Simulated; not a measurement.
Values are calculated unless marked as measured or tabulated.
Mo I, configuration [Kr] 4d5 5s1.

Level of theory: Dirac Kohn-Sham, PBEsol, spin-unpolarised, spherical densities, finite nucleus; open shells fill j = l - 1/2 first; Fermi nuclear charge, rms radius 4.4091 fm (a radial shooting solver on a logarithmic mesh with Libxc functionals).

Energy parts (eV):
| part | energy |
|---|---|
| total | -110123.867 |
| kinetic | 114177.669 |
| electron-nucleus | -266142.479 |
| Hartree | 45146.492 |
| exchange-correlation | -3305.549 |

Orbitals (lengths in bohr, moments of r in powers of bohr; r(90%) holds 90 % of the orbital's charge):
orbital,occ.,eigenvalue (eV),<r^4>,r(90%),<1/r>
1s1/2,2,-19799.91,7.219e-06,0.0630,43.53
2s1/2,2,-2795.915,0.001336,0.238,9.907
2p1/2,2,-2572.595,0.0008871,0.214,9.886
2p3/2,4,-2466.138,0.0009931,0.220,9.413
3s1/2,2,-475.5352,0.06903,0.634,3.389
3p1/2,2,-390.5618,0.07150,0.641,3.288
3p3/2,4,-373.0279,0.07858,0.656,3.174
3d3/2,4,-222.6620,0.08218,0.661,2.986
3d5/2,6,-219.3411,0.08473,0.666,2.957
4s1/2,2,-64.1533,2.955,1.62,1.236
4p1/2,2,-40.0407,4.664,1.81,1.112
4p3/2,4,-37.5472,5.187,1.86,1.078
4d3/2,4,-3.8276,60.77,3.32,0.6966
4d5/2,1,-3.6247,65.72,3.38,0.6862
5s1/2,1,-4.0989,362.9,5.38,0.3586
5p1/2,0,-1.0705,1995,8.20,0.2464
5p3/2,0,-0.9732,2304,8.50,0.2377

The highest occupied level is 4d5/2 at -3.625 eV. Summed over all electrons, <r^2> = 57.27 bohr^2, which gives a Langevin (diamagnetic) susceptibility term of -45.4 x 10^-6 cm^3/mol.

The run behind this took 0.14 s (wall time) on one thread (processor not recorded).
